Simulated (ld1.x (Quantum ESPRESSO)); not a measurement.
**Pseudopotential generation for Er: TM, LDA (PZ), scalar-relativistic.**

```json
{"Element": "Er (Z = 68)", "Generator": "ld1.x (Quantum ESPRESSO) 7.5", "Type": "norm-conserving Troullier–Martins (Kleinman–Bylander form)", "Functional": "LDA (PZ)", "Relativity": "scalar-relativistic", "Frozen core": "[Kr] 4d10 5s2", "Valence charge": "20", "Reference configuration": "4f12 5p6 5d0 6s1 6p0 (charge +1)", "Partial waves": "6s (bound): rc 3.20 bohr; 5p (bound): rc 2.25 bohr; 5d (bound, empty): rc 2.25 bohr; 4f (bound): rc 0.60 bohr", "Local potential": "all-electron potential smoothed inside 1.00 bohr (lloc = -1)", "Core correction": "none"}
```

Problem. Does this generation succeed?

Solution. No. ld1.x (Quantum ESPRESSO) 7.5 stopped with "run_pseudo: Errors in PS-KS equation": the pseudo-atom solver did not find the valence states with the expected number of nodes, which is the usual sign of a ghost state.

Timing: the run behind this lasted 0.52 s of wall time on one thread (processor not recorded).
